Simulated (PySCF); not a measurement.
A GIAO shielding run with PySCF 2.14.0 with density-fitted response routines (density fitting, non-relativistic, gas phase) on SMILES C#C[SiH2]SCC, C₄H₈SSi:

```
$ OMP_NUM_THREADS=1 python probes_run.py task.json out

{"job": {"kind": "nmr", "xc": "PBE0", "basis": "pcSseg-1"}, "charge": 0, "multiplicity": 1}
C      2.610965    -0.289594    -1.159869
C      2.106820     0.075538    -0.130557
Si     1.237208     0.683783     1.382834
S     -0.376726     1.943600     0.718882
C     -1.116450     0.943847    -0.622972
C     -1.912403    -0.235005    -0.099118
H      3.071722    -0.615376    -2.048429
H      0.713751    -0.469265     2.115108
H      2.073233     1.566899     2.178035
H     -1.761178     1.638172    -1.160500
H     -0.308330     0.622542    -1.279828
H     -1.259751    -0.957025     0.387195
H     -2.423439    -0.730445    -0.922736
H     -2.656101     0.101881     0.619789
```

Hardware: 1 thread of an Intel Xeon Platinum 8488C, shared host. The job also computes population analyses, field gradients.

(1) How large is the calculation?

(2) How long does it take, and how much memory does it need?

## Answers

(1) 62 electrons, 156 basis functions and 854 auxiliary functions.

(2) 18 s of wall time, with 14 SCF cycles and 5 response iterations; peak memory 0.72 GiB. Times on a shared host scatter by some tens of per cent.
